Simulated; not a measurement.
Computed with an electronic-structure code on PBE0-D4/def2-TZVP structures; ΔE is electronic, products minus reactants. CBS: MP2 limit from def2 TZ/QZ plus the TZ coupled-cluster correction, frozen cores. For Br outer-core shells are correlated without core-valence functions, which leaves a few kJ/mol of doubt a bond. Scalar relativity is left out up to krypton. Each species was taken in one conformer, which may not be the lowest.

Reaction (redistribution): `N[SiH](O)C=S` + `[F][AlH][Br]` → `N[SiH2]C=S` + `[OH][Al]([F])[Br]`

`N[SiH](O)C=S`:

```xyz
10

N     0.252   -0.606    1.406
Si   -0.327   -0.308   -0.169
O     0.432   -1.249   -1.282
C    -0.015    1.426   -0.834
S    -0.027    2.722    0.125
H     1.192   -0.345    1.663
H    -0.377   -0.482    2.182
H    -1.794   -0.538   -0.110
H     0.508   -2.182   -1.075
H     0.157    1.564   -1.906
```

`[F][AlH][Br]`:

Z-matrix (Å, degrees):
```
Al
F 1 1.641
Br 1 2.237 2 117.7
H 1 1.563 2 119.7 3 -180.0
```

`N[SiH2]C=S`:

```xyz
9

N     0.696   -1.009   -0.834
Si   -0.654   -0.298   -0.083
C    -0.006    1.131    0.957
S     1.530    1.621    0.946
H     1.570   -0.505   -0.793
H     0.640   -1.645   -1.609
H    -1.678    0.271   -1.009
H    -1.381   -1.229    0.826
H    -0.716    1.663    1.598
```

`[OH][Al]([F])[Br]`:

```xyz
5

O     0.665    1.116   -0.238
Al   -0.319   -0.133    0.291
F    -1.340    0.160    1.533
Br   -0.294   -2.168   -0.628
H     1.288    1.025   -0.958
```

```tsv
species	SCS-MP2/def2-TZVPP energy (Eh)
`N[SiH](O)C=S`	-857.60926
`[F][AlH][Br]`	-2915.13515
`N[SiH2]C=S`	-782.42394
`[OH][Al]([F])[Br]`	-2990.32913
```

Problem. Work out ΔE.

Solution. ΔE = (-782.42394) + (-2990.32913) − (-857.60926) − (-2915.13515) = -0.00866 Eh = -22.7 kJ/mol. CCSD(T)/CBS gives -22.0 kJ/mol.

Largest T1 diagnostic among the species: 0.014.

Leaving LDA and LC-ωPBE aside and taking each functional with its dispersion term where it has one, the values, not all of them listed here, spread over 11.4 kJ/mol, from r2SCAN-D4 to B97M-V. At CCSD(T), def2-SVP lies −7.3 kJ/mol from the extrapolated value and def2-TZVPP +0.1 kJ/mol. In def2-TZVPP, CCSD(T) changes the Hartree–Fock value by −5.7 kJ/mol (the triples alone add −0.2 kJ/mol) and MP2 changes it by −8.1 kJ/mol.

Wall-clock times of runs on species here (4 to 10 atoms): PBE0-D4/def2-TZVPP single point (4 runs), 0.6 to 3.9 s each on 2 to 4 threads; LC-wPBE/def2-TZVPP single point (3 runs), 2.5 to 3.5 s each on 2 to 4 threads; r2SCAN-D4/def2-TZVPP single point (4 runs), 1.1 to 6 s each on 2 to 4 threads; B97M-V/def2-TZVPP single point (4 runs), 1.6 to 11 s each on 2 to 4 threads; CCSD(T)/def2-TZVPP single point (4 runs), 2.3 s to 2 min each on 2 to 4 threads, plus one NVIDIA H100 GPU for one of the runs; PBE0-D4/def2-TZVP vibrational analysis (4 runs), 14 s to 2.4 min each on 2 to 4 threads. They ran on AMD EPYC 7R13 or Arm Neoverse V1 (where recorded). Some hosts and some GPUs were shared, so the times are rough. The program was a development build.
